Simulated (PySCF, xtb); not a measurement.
(1S)-1-cyclopropylethanol (C5H10O), SMILES C[C@H](O)C1CC1.

GFN2-xTB (xtb) at its own geometry gives an orbital gap of 9.38 eV and a dipole moment of 2.00 D.

Coordinates come from a PBE0-D3(BJ)/def2-SVP optimisation. Other conformers were not sampled.

Problem. What does M06-2X/def2-TZVP run with PySCF give? (An estimate is asked for; the answer gives what the named calculation found.)

Solution. gap 11.00 eV (levels -9.21 and 1.79 eV), dipole 1.68 D.
